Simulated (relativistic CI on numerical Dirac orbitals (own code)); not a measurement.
# Rg38+: sensitivity of the levels to the model

Base calculation: Dirac-Coulomb-Breit CI, separate exchange-only KLI orbitals for each configuration, model QED, unscaled Slater integrals.

Configurations in the expansion (outside the closed core [Kr] 4d10 4f14): 5s2 5p6 5d5, 5s2 5p6 5d4 5f, 5s2 5p5 5d6, 5s2 5p6 5d4 5g, 5s2 5p6 5d4 6s, 5s2 5p5 5d5 5f, 5s 5p6 5d6, 5s2 5p6 5d3 5f 6s, 5s2 5p6 5d4 6p, 5s2 5p5 5d5 5g, 5s 5p6 5d5 5f, 5s2 5p6 5d3 6s 6p, 5s2 5p6 5d4 6d, 5s2 5p6 5d4 7s, 5s2 5p6 5d3 6s2, 5s2 5p6 5d2 5f 6s2, 5s2 5p6 5d2 5g 6s2, 5s2 5p5 5d3 5f 6s2, 5p6 5d7, 5p5 5d8, 5p5 5d7 5f. Double excitations out of closed p, d and f shells are left out; levels of such configurations are missing from the list, as are those of other unlisted configurations, and high levels can miss mixing partners. These lack a partner that the ground configuration has and come out too high: 5s2 5p5 5d5 5g.

The lowest level and the first level of each name with at least 55 % of one term (blank where a level has no safe partner in the second run):

```tsv
Level	Base (cm⁻¹)	Shift (cm⁻¹)
5s2 5p6 5d5 2D_5/2	0	0
5s2 5p6 5d5 2D_3/2	386695	-42
5s2 5p6 5d5 4G_9/2	580663	-84
5s2 5p6 5d5 2I_13/2	591715	-87
5s2 5p6 5d5 4D_1/2	592559	-80
5s2 5p6 5d5 2G_7/2	622542	-83
5s2 5p6 5d5 4F_5/2	629540	-80
5s2 5p6 5d5 2P_3/2	708493	-87
5s2 5p5 5d6 4H°_13/2	1894171	-1911
```

At this charge energies of transitions that change n are usually good to better than 1 %, and those within a shell (Δn = 0) to a few per cent. Terms inside the open d or f shell come out 10 to 20 % too wide with unscaled integrals.

(1) One thing was changed in a second run, which moved the levels as shown. Which?
A. one mean potential for all configurations
B. QED terms removed
C. Breit term removed
D. P86 correlation estimate
E. configuration mixing switched off

## Answers

(1) A. One mean potential for all configurations. One potential for all configurations removes the relaxation of the orbitals, which moves whole configurations and changes the integrals a little.

LS names give the leading component of a level, which can be under half, so a name can repeat, a term be missing and a line seem to break the LS rules.

Timing: of two timed runs behind this, the shorter took 19 s of wall time and the longer 21 s, on one thread of Intel Xeon Platinum 8375C (Ice Lake). The hosts were shared, so the times are rough.
